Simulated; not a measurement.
`F[CH2][AlH][I]` and `C[CH2][AlH][I]` differ in one atom or group.

PBE0-D4/def2-TZVP geometries, multiplicity 1. Each molecule was computed in one conformer, which needn't be the lowest.

Elements past krypton have def2 core potentials.

```tsv
property	`F[CH2][AlH][I]`
size of the dipole moment (B3LYP/def2-TZVPP) / D	2.13
HOMO–LUMO gap (PBE0/def2-TZVPP) / eV	5.97
LUMO energy (ωB97M-V/def2-TZVPP) / eV	-0.04
HOMO energy (ωB97M-V/def2-TZVPP) / eV	-9.77
LUMO energy (PBE/def2-TZVPP) / eV	-2.40
size of the dipole moment (PBE/def2-TZVPP) / D	1.91
```

Give the same properties after the change, and the shifts. (An estimate is asked.)

Computed: 
| property | `C[CH2][AlH][I]` | shift |
| --- | --- | --- |
| size of the dipole moment (B3LYP/def2-TZVPP) / D | 1.82 | -0.31 |
| HOMO–LUMO gap (PBE0/def2-TZVPP) / eV | 6.02 | 0.05 |
| LUMO energy (ωB97M-V/def2-TZVPP) / eV | 0.20 | 0.24 |
| HOMO energy (ωB97M-V/def2-TZVPP) / eV | -9.55 | 0.22 |
| LUMO energy (PBE/def2-TZVPP) / eV | -2.15 | 0.25 |
| size of the dipole moment (PBE/def2-TZVPP) / D | 1.75 | -0.16 |

With PBE0 the HOMO rises by 0.21 eV and the LUMO rises by 0.26 eV, so the gap widens by about 0.05 eV. PBE moves the HOMO by 0.15 eV and ωB97M-V by 0.22 eV. Dipoles are sizes alone; their direction can turn.

B3LYP here is the variant with VWN-RPA as its local correlation; programs differ in this.

Spin–orbit coupling is left out; it splits and shifts lone-pair levels of the heavy atoms by tenths of an eV.

Positive LUMOs are unbound, so they and the gaps depend on the basis.

Wall-clock times of runs on species here (7 to 10 atoms): PBE0-D4/def2-TZVPP single point (2 runs), 3.2 s each on 2 to 4 threads; B97M-V/def2-TZVPP single point, 10 s on 2 threads; PBE0-D4/def2-TZVP relaxation (2 runs), 20 to 22 s each on 2 to 4 threads; PBE0-D4/def2-TZVP vibrational analysis, 1.8 min on 2 threads. They ran on Arm Neoverse V1 or Arm Neoverse V2. The hosts were shared, so the times are rough. The program was a development build.
